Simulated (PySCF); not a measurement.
Gas-phase reaction: 2 GeH₃ + C₄H₁₀ (isobutane) + C₄H₈ (1-butene) ⇌ 2 Ge(CH₃)₄

Energies from PySCF, thermal terms from the rigid-rotor harmonic-oscillator model, ideal gas at 1 bar. S°(298 K) at PBE0/def2-TZVP differs from the NASA 1993 table for C₄H₈ (1-butene) (-15 J/mol/K); whether the harmonic model or the table's entry is off was not settled. † marks an energy on the PBE0/def2-TZVP geometry and frequencies. CCSD(T) freezes the core. Open shells (unrestricted): GeH₃ (multiplicity 2); the rest are closed-shell singlets. Ge: all electrons, no relativistic terms. GeH₃: computed as isolated molecules; such fragments, hydroxides, amides, oligomers or adducts are transient or little studied in the gas. CCSD(T) isn't extrapolated to the basis-set limit. The harmonic model lacks anharmonicity and excited electronic states, which grow with temperature; levels with a mode under 35 cm⁻¹ are left out. Internal rotation in C₄H₁₀ (isobutane), C₄H₈ (1-butene), Ge(CH₃)₄ is treated as a harmonic vibration of one conformer, which makes the entropy rough.

| level | ΔE electronic, kJ | ΔH°(298 K), kJ | ΔS°(298 K), J/K | ΔG°(1200 K), kJ |
|---|---|---|---|---|
| CCSD(T)/def2-SVP† | -472 | -438 | -290 | -121 |
| M06-2X/def2-TZVP† | -569 | -536 | -290 | -219 |
| PBE/def2-TZVP† | -536 | -502 | -290 | -186 |
| r2SCAN/def2-TZVP† | -552 | -518 | -290 | -201 |
| LDA/def2-TZVP† | -587 | -554 | -290 | -237 |
| ωB97X-V/def2-TZVP† | -576 | -543 | -290 | -226 |
ΔH° is lowest at LDA/def2-TZVP† and highest at CCSD(T)/def2-SVP†. No reference value is set beside these.
